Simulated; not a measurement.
Species: H$_{3}$BFSi, SMILES `[SiH3][B-]F` (charge -1, multiplicity 3), formula H3BFSi.

Task: How many basis functions does frozen-core CCSD(T)/aug-cc-pVTZ // B3LYP-D3(BJ)/def2-SVPD run with an electronic-structure code use, how many core orbitals are frozen, and how many electrons are correlated?

Result: 211 basis functions and 7 frozen orbitals, which leaves 18 correlated electrons. Core time is of the order of minutes.
